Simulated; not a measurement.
The numbers below are computed, except where a source is named.
The radon ion Rn4+, configuration [Hg] 6p2 (the NIST ground configuration).

Code: a radial shooting solver on a logarithmic mesh with Libxc functionals. Model: Dirac Kohn-Sham, PBE, spin-unpolarised, spherical densities, point nucleus; open shells fill j = l - 1/2 first.

Energy parts (eV):
part                       energy
total                  -642673.95
kinetic                 762968.00
electron-nucleus      -1635339.92
Hartree                 241209.96
exchange-correlation    -11511.99

Orbitals (lengths in bohr, moments of r in powers of bohr; <r^-3> diverges for s and p1/2; r(90%) holds 90 % of the orbital's charge):
| orbital | occ. | eigenvalue (eV) | r(90%) | <r^-3> |
|---|---|---|---|---|
| 1s1/2 | 2 | -98498.67 | 0.0277 | - |
| 2s1/2 | 2 | -17953.01 | 0.0984 | - |
| 2p1/2 | 2 | -17269.85 | 0.0857 | - |
| 2p3/2 | 4 | -14518.10 | 0.0982 | 27700 |
| 3s1/2 | 2 | -4434.364 | 0.240 | - |
| 3p1/2 | 2 | -4125.563 | 0.231 | - |
| 3p3/2 | 4 | -3503.146 | 0.255 | 6674 |
| 3d3/2 | 4 | -3004.006 | 0.229 | 1178 |
| 3d5/2 | 6 | -2873.761 | 0.236 | 940.5 |
| 4s1/2 | 2 | -1089.518 | 0.511 | - |
| 4p1/2 | 2 | -953.5963 | 0.517 | - |
| 4p3/2 | 4 | -797.1373 | 0.566 | 1690 |
| 4d3/2 | 4 | -577.8119 | 0.583 | 274.6 |
| 4d5/2 | 6 | -548.6749 | 0.599 | 213.8 |
| 4f5/2 | 6 | -262.4107 | 0.635 | 49.67 |
| 4f7/2 | 8 | -255.3674 | 0.643 | 46.85 |
| 5s1/2 | 2 | -243.2807 | 1.09 | - |
| 5p1/2 | 2 | -194.0728 | 1.16 | - |
| 5p3/2 | 4 | -161.3133 | 1.28 | 350.6 |
| 5d3/2 | 4 | -90.7790 | 1.55 | 43.10 |
| 5d5/2 | 6 | -86.2970 | 1.59 | 33.00 |
| 6s1/2 | 2 | -61.0202 | 2.48 | - |
| 6p1/2 | 2 | -47.9075 | 2.80 | - |
| 6p3/2 | 0 | -42.6786 | 3.07 | 56.22 |

The highest occupied level is 6p1/2 at -47.908 eV. Summed over all electrons, <r^2> = 41.25 bohr^2, which gives a Langevin (diamagnetic) susceptibility term of -32.7 x 10^-6 cm^3/mol. For comparison, the ionisation energy in NIST's Atomic Spectra Database is 53 eV (theoretical). In exact Kohn-Sham theory the highest level is minus the ionisation energy, but local and semilocal functionals leave it too shallow, through self-interaction and a potential that decays too fast; potentials with the right tail come closer. The density falls to 0.001 e/bohr^3 at r = 3.45 bohr.

Beside tabulated values, note that spin-unpolarised runs miss the spin-polarisation part of the exchange energy of open shells.

Time and hardware: the run behind this took 0.14 s on one thread (processor not recorded).
